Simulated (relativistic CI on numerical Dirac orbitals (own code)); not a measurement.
**Energy levels of Sg XXII**

Method of calculation: Dirac-Coulomb-Breit CI, orbitals from a KLI potential per configuration, model QED (radiative potential, 1s self-energy scaled to tabulated hydrogen-like ionisation energies), unscaled Slater integrals (own radial code, finite nucleus).

Configuration list (outside the closed core [Xe] 4f14 5d10): 5f5 6s2, 5f7, 5f6 6s, 5f5 6s 6p, 5f4 6s2 6p, 5f4 6s2 5g, 5f4 6s2 7s, 5f4 6s2 8s. Double excitations out of closed p, d and f shells are left out; levels of such configurations are missing from the list, as are those of other unlisted configurations, and high levels can miss mixing partners.

The lowest level is 5f5 6s2 4G°_5/2, with 36 % of that term; Hund's rules for 5f5 6s2 give 6H° with J = 5/2, of which the calculation keeps J, while another term leads.

| No. | Configuration | Term | J | E (cm⁻¹) | % | Next component (%) | Landé g | jj configuration (%) |
| --- | --- | --- | --- | --- | --- | --- | --- | --- |
| 1 | 5f5 6s2 | 4G° | 5/2 | 0.0 | 36 | 32 6H° | 0.631 | 5f5/2^5 (84) |
| 2 | 5f5 6s2 | 6H° | 7/2 | 24681.6 | 57 | 29 4G° | 0.927 | 5f5/2^4 5f7/2 (87) |
| 3 | 5f5 6s2 | 6H° | 5/2 | 30641.7 | 30 | 19 6F° | 0.953 | 5f5/2^4 5f7/2 (78) |
| 4 | 5f5 6s2 | 6F° | 3/2 | 32783.2 | 43 | 32 4F° | 0.873 | 5f5/2^4 5f7/2 (90) |
| 5 | 5f5 6s2 | 6F° | 1/2 | 36943.0 | 58 | 28 4D° | -0.304 | 5f5/2^4 5f7/2 (77) |
| 6 | 5f5 6s2 | 6H° | 9/2 | 39541.6 | 56 | 12 4G° | 1.040 | 5f5/2^4 5f7/2 (59) |
| 7 | 5f5 6s2 | 2L° | 15/2 | 46073.5 | 24 | 22 4M° | 1.008 | 5f5/2^4 5f7/2 (93) |
| 8 | 5f5 6s2 | 6H° | 11/2 | 46947.1 | 35 | 22 4I° | 1.063 | 5f5/2^4 5f7/2 (68) |
| 9 | 5f5 6s2 | 6F° | 7/2 | 47920.0 | 39 | 20 4F° | 1.198 | 5f5/2^4 5f7/2 (52) |
| 10 | 5f5 6s2 | 4I° | 13/2 | 50976.7 | 25 | 20 6H° | 1.056 | 5f5/2^4 5f7/2 (73) |
| 11 | 5f5 6s2 | 6F° | 9/2 | 57292.9 | 29 | 16 4G° | 1.205 | 5f5/2^4 5f7/2 (57) |
| 12 | 5f5 6s2 | 6F° | 5/2 | 62563.1 | 40 | 15 4P° | 1.292 | 5f5/2^3 5f7/2^2 (56) |
| 13 | 5f5 6s2 | 4G° | 11/2 | 65867.1 | 26 | 21 6H° | 1.195 | 5f5/2^4 5f7/2 (48) |
| 14 | 5f5 6s2 | 6H° | 5/2 | 68315.8 | 20 | 16 4G° | 1.009 | 5f5/2^3 5f7/2^2 (69) |
| 15 | 5f5 6s2 | 4I° | 9/2 | 68457.8 | 36 | 18 2H° | 0.979 | 5f5/2^3 5f7/2^2 (74) |
| 16 | 5f5 6s2 | 4F° | 3/2 | 70340.9 | 52 | 33 6F° | 0.725 | 5f5/2^3 5f7/2^2 (85) |
| 17 | 5f5 6s2 | 4M° | 15/2 | 71009.2 | 32 | 29 6H° | 1.091 | 5f5/2^3 5f7/2^2 (89) |
| 18 | 5f5 6s2 | 4K° | 11/2 | 72252.2 | 35 | 21 6H° | 1.052 | 5f5/2^3 5f7/2^2 (65) |
| 19 | 5f5 6s2 | 6H° | 13/2 | 73561.1 | 39 | 38 4L° | 1.038 | 5f5/2^3 5f7/2^2 (68) |
| 20 | 5f5 6s2 | 6P° | 3/2 | 74244.1 | 34 | 31 4P° | 1.749 | 5f5/2^4 5f7/2 (59) |
| 21 | 5f5 6s2 | 2P° | 1/2 | 76317.5 | 62 | 28 6F° | 0.338 | 5f5/2^3 5f7/2^2 (75) |
| 22 | 5f5 6s2 | 4H° | 7/2 | 78800.1 | 33 | 24 6F° | 0.981 | 5f5/2^3 5f7/2^2 (73) |
| 23 | 5f5 6s2 | 4M° | 17/2 | 79447.8 | 58 | 18 4L° | 1.015 | 5f5/2^3 5f7/2^2 (97) |
| 24 | 5f5 6s2 | 4G° | 7/2 | 82102.4 | 31 | 29 2G° | 0.971 | 5f5/2^3 5f7/2^2 (62) |
| 25 | 5f5 6s2 | 4H° | 9/2 | 86839.8 | 33 | 33 4G° | 1.020 | 5f5/2^3 5f7/2^2 (89) |
| 26 | 5f5 6s2 | 4I° | 9/2 | 87006.6 | 27 | 24 6F° | 1.046 | 5f5/2^3 5f7/2^2 (45) |
| 27 | 5f5 6s2 | 4L° | 15/2 | 88221.2 | 52 | 24 4K° | 1.003 | 5f5/2^3 5f7/2^2 (90) |
| 28 | 5f5 6s2 | 2F° | 5/2 | 89544.5 | 23 | 21 2D° | 0.998 | 5f5/2^3 5f7/2^2 (47) |
| 29 | 5f5 6s2 | 4M° | 19/2 | 89985.1 | 43 | 28 2N° | 1.045 | 5f5/2^3 5f7/2^2 (86) |
| 30 | 5f5 6s2 | 4H° | 11/2 | 90274.1 | 25 | 20 4I° | 1.092 | 5f5/2^3 5f7/2^2 (76) |
| 31 | 5f5 6s2 | 4K° | 13/2 | 92535.3 | 54 | 26 2K° | 0.974 | 5f5/2^3 5f7/2^2 (87) |
| 32 | 5f5 6s2 | 2N° | 21/2 | 92647.1 | 44 | 31 4M° | 1.053 | 5f5/2^3 5f7/2^2 (93) |
| 33 | 5f5 6s2 | 4P° | 3/2 | 92878.0 | 28 | 20 2D° | 1.315 | 5f5/2^3 5f7/2^2 (61) |
| 34 | 5f5 6s2 | 4F° | 5/2 | 93836.1 | 48 | 24 4G° | 0.961 | 5f5/2^3 5f7/2^2 (72) |
| 35 | 5f5 6s2 | 2M° | 17/2 | 93924.2 | 45 | 27 2L° | 1.010 | 5f5/2^3 5f7/2^2 (94) |
| 36 | 5f5 6s2 | 4I° | 13/2 | 94637.1 | 32 | 25 2K° | 1.071 | 5f5/2^3 5f7/2^2 (89) |
| 37 | 5f5 6s2 | 4D° | 7/2 | 95617.3 | 31 | 30 6P° | 1.391 | 5f5/2^3 5f7/2^2 (64) |
| 38 | 5f5 6s2 | 4F° | 9/2 | 97682.0 | 25 | 18 2G° | 1.081 | 5f5/2^3 5f7/2^2 (75) |
| 39 | 5f5 6s2 | 2I° | 11/2 | 98774.1 | 26 | 21 4K° | 1.040 | 5f5/2^3 5f7/2^2 (45) |
| 40 | 5f5 6s2 | 4G° | 5/2 | 100131.6 | 32 | 30 6P° | 1.171 | 5f5/2^3 5f7/2^2 (78) |
| 41 | 5f5 6s2 | 2K° | 15/2 | 100918.3 | 29 | 23 6H° | 1.104 | 5f5/2^3 5f7/2^2 (55) |
| 42 | 5f5 6s2 | 4G° | 7/2 | 104046.2 | 40 | 19 4H° | 1.010 | 5f5/2^3 5f7/2^2 (69) |
| 43 | 5f5 6s2 | 4I° | 11/2 | 104949.8 | 36 | 24 2H° | 1.019 | 5f5/2^2 5f7/2^3 (52) |
| 44 | 5f5 6s2 | 2P° | 3/2 | 106194.5 | 22 | 21 2D° | 1.345 | 5f5/2^3 5f7/2^2 (85) |
| 45 | 5f5 6s2 | 4I° | 11/2 | 107177.1 | 29 | 25 2H° | 1.039 | 5f5/2^3 5f7/2^2 (64) |
| 46 | 5f5 6s2 | 4F° | 7/2 | 107570.3 | 26 | 22 2G° | 1.189 | 5f5/2^3 5f7/2^2 (71) |
| 47 | 5f5 6s2 | 6H° | 13/2 | 107717.2 | 31 | 24 4L° | 1.063 | 5f5/2^2 5f7/2^3 (62) |
| 48 | 5f5 6s2 | 4F° | 9/2 | 109083.1 | 30 | 17 4H° | 1.051 | 5f5/2^3 5f7/2^2 (63) |
| 49 | 5f5 6s2 | 4D° | 7/2 | 109761.6 | 22 | 17 2F° | 1.214 | 5f5/2^3 5f7/2^2 (40) |
| 50 | 5f5 6s2 | 2K° | 15/2 | 110524.2 | 31 | 24 2L° | 1.073 | 5f5/2^2 5f7/2^3 (48) |
| 51 | 5f5 6s2 | 4F° | 5/2 | 111391.9 | 39 | 30 2D° | 1.144 | 5f5/2^3 5f7/2^2 (80) |
| 52 | 5f5 6s2 | 4D° | 3/2 | 113201.8 | 46 | 17 2P° | 1.225 | 5f5/2^2 5f7/2^3 (61) |
| 53 | 5f5 6s2 | 2I° | 13/2 | 114110.2 | 28 | 25 4H° | 1.060 | 5f5/2^3 5f7/2^2 (81) |
| 54 | 5f5 6s2 | 2H° | 11/2 | 114297.2 | 37 | 16 4H° | 1.073 | 5f5/2^3 5f7/2^2 (68) |
| 55 | 5f5 6s2 | 4G° | 5/2 | 115499.5 | 50 | 23 4F° | 0.816 | 5f5/2^2 5f7/2^3 (73) |
| 56 | 5f5 6s2 | 4K° | 17/2 | 116613.0 | 54 | 29 4M° | 1.093 | 5f5/2^2 5f7/2^3 (93) |
| 57 | 5f5 6s2 | 4P° | 1/2 | 117138.2 | 68 | 21 4D° | 1.859 | 5f5/2^3 5f7/2^2 (52) |
| 58 | 5f5 6s2 | 4G° | 9/2 | 117150.0 | 33 | 15 2H° | 1.058 | 5f5/2^2 5f7/2^3 (50) |
| 59 | 5f5 6s2 | 4H° | 7/2 | 118453.5 | 28 | 20 2F° | 1.031 | 5f5/2^2 5f7/2^3 (45) |
| 60 | 5f5 6s2 | 4H° | 9/2 | 121530.4 | 31 | 28 4G° | 1.064 | 5f5/2^2 5f7/2^3 (70) |
| 61 | 5f5 6s2 | 4K° | 15/2 | 121815.1 | 53 | 25 4L° | 1.053 | 5f5/2^2 5f7/2^3 (94) |
| 62 | 5f5 6s2 | 4M° | 19/2 | 121994.3 | 50 | 30 2M° | 1.043 | 5f5/2^2 5f7/2^3 (91) |
| 63 | 5f5 6s2 | 4G° | 11/2 | 124092.8 | 27 | 22 4I° | 1.108 | 5f5/2^2 5f7/2^3 (53) |
| 64 | 5f5 6s2 | 4I° | 9/2 | 124214.3 | 21 | 17 2G° | 0.994 | 5f5/2^2 5f7/2^3 (50) |
| 65 | 5f5 6s2 | 4F° | 7/2 | 124826.8 | 38 | 24 4D° | 1.205 | 5f5/2^2 5f7/2^3 (68) |
| 66 | 5f4 6s2 6p | 6K° | 9/2 | 125642.8 | 30 | 26 4I° | 0.821 | 5f5/2^4 6p1/2 (59) |
| 67 | 5f5 6s2 | 4M° | 21/2 | 126941.4 | 50 | 50 2O° | 1.048 | 5f5/2^2 5f7/2^3 (87) |
| 68 | 5f5 6s2 | 4L° | 19/2 | 127075.2 | 54 | 39 2N° | 1.068 | 5f5/2^2 5f7/2^3 (96) |
| 69 | 5f5 6s2 | 4P° | 1/2 | 128169.0 | 49 | 34 4D° | 1.354 | 5f5/2^2 5f7/2^3 (49) |
| 70 | 5f5 6s2 | 4H° | 13/2 | 128246.4 | 40 | 30 2K° | 1.077 | 5f5/2^2 5f7/2^3 (67) |

Energies count from the lowest computed level; ° marks odd parity. Filled j subshells are mostly left out of the jj labels.

The mean weight of the leading LS term, summed over parents, in these 70 levels is 37 %, and that of the leading jj configuration (from the same eigenvectors) 70 %, so jj coupling describes them better and the LS labels are nominal.

At this charge transitions that keep the count of f electrons are usually good to a few per cent. Terms inside the open d or f shell come out 10 to 20 % too wide with unscaled integrals. Levels that differ in their count of f electrons can be misplaced by several ten thousand cm⁻¹, since the correlation energy of f electrons is missing or only estimated; rates across such gaps can be off by orders of magnitude.

LS names give the leading component of a level, which can be under half, so a name can repeat, a term be missing and a line seem to break the LS rules.

Timing: the calculation behind this needed 4.2 s (wall time) on one thread of AMD EPYC 9R45 (Zen 5). The host was shared, so the time is rough.
